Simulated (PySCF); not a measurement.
B(Br)(vinyl)(NH2) (C₂H₅BBrN), SMILES C=CB(N)Br.

Geometry: PBE0-D3(BJ)/def2-SVP. The structure was generated by enumeration, and PubChem lists no compound with its InChIKey, so it may never have been made. One conformer was computed; it need not be the lowest.

Two levels are set side by side: PBE/def2-TZVP (PySCF) and B3LYP/def2-TZVP (PySCF). Same geometry, gas phase. Differences are taken from unrounded values.

```tsv
quantity	PBE
orbital gap (eV)	4.60
highest occupied level (eV)	-6.61
lowest empty level (eV)	-2.01
dipole moment (D)	2.71
mean polarisability (bohr³)	68.5
```

### Question
These are the PBE values. What does B3LYP give? (An estimate is asked for; the answer gives what the named calculation found.)

### Answer

| quantity | B3LYP | PBE minus B3LYP |
|---|---|---|
| orbital gap (eV) | 6.30 | -1.70 |
| highest occupied level (eV) | -7.57 | 0.96 |
| lowest empty level (eV) | -1.27 | -0.73 |
| dipole moment (D) | 2.76 | -0.05 |
| mean polarisability (bohr³) | 66.7 | 1.8 |

Without exact exchange PBE keeps part of each electron's self-repulsion, which lifts occupied levels and narrows the gap. Differences between two approximate levels are no errors against the true value.

Rough cost on one machine, each run with all the roots and properties that it gave: B3LYP against PBE within a factor of 2.
